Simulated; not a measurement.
Values are calculated unless marked as measured or tabulated.
Question: The berkelium ion Bk+, 96 electrons, occupied as [Rn] 5f9 7s1 (the NIST ground configuration). Code: a radial shooting solver on a logarithmic mesh with Libxc functionals. Model: scalar-relativistic Kohn-Sham, LDA (Slater exchange, Perdew-Wang correlation), spin-polarised, spherical densities, finite nucleus; open shells are filled with parallel spins first (spin-orbit coupling, left out, can overturn this in heavy ions); Fermi nuclear charge, rms radius 5.82 fm (estimated from 0.836 A^(1/3) + 0.57 fm). Some entries of the table are withheld. Estimate them.

orbital  occ.  eigenvalue (hartree)  <r^2> (bohr^2)  <r> (bohr)
1s up       1             -4849.768       0.0002250     0.01261
1s down     1             -4849.768       0.0002250     0.01261
2s up       1             -925.9486        0.003336     0.05288
2s down     1             -925.9471        0.003336     0.05288
2p up       3             -754.9226        0.003070     0.05001
2p down     3             -754.9213        0.003070     0.05000
3s up       1             -237.8883         0.02139      0.1366
3s down     1             -237.8668         0.02138      0.1366
3p up       3             -190.9908         0.02342      0.1420
3p down     3             -190.9685         0.02342      0.1420
3d up       5             -153.4146         0.01959      0.1295
3d down     5             -153.3964         0.01959      0.1295
4s up       1             -62.57274         0.09757      0.2941
4s down     1             -62.55675         0.09757      0.2941
4p up       3             -47.27804          0.1155      0.3190
4p down     3             -47.26314          0.1155      0.3190
4d up       5             -32.99322          0.1252      0.3300
4d down     5             -32.97682          0.1251      0.3300
4f up       7             -18.26438          0.1204      0.3215
4f down     7             -18.24167          0.1203      0.3214
5s up       1             -14.40802          0.4042      0.6013
5s down     1             -14.33897          0.4030      0.6004
5p up       3              -9.54537          0.5190      0.6800
5p down     3              -9.45965          0.5173      0.6788
5d up       5              -4.74100          0.7088      0.7900
5d down     5              -4.64161          0.7068      0.7887
6s up       1                   (1)           1.965       1.326
6s down     1                   (2)           1.990       1.334
6p up       3                   (3)           3.168       1.675
6p down     3                   (4)           3.240       1.694
5f up       7              -0.41707           1.879       1.226
7s up       1              -0.36425           14.07       3.545
7s down     0              -0.32660           14.92       3.643
5f down     2              -0.32112           2.025       1.262

Answer: 
(1) 6s up eigenvalue (hartree): -2.28371
(2) 6s down eigenvalue (hartree): -2.19169
(3) 6p up eigenvalue (hartree): -1.15062
(4) 6p down eigenvalue (hartree): -1.08007

The run behind this needed 0.5 s of wall time on one thread (processor not recorded).
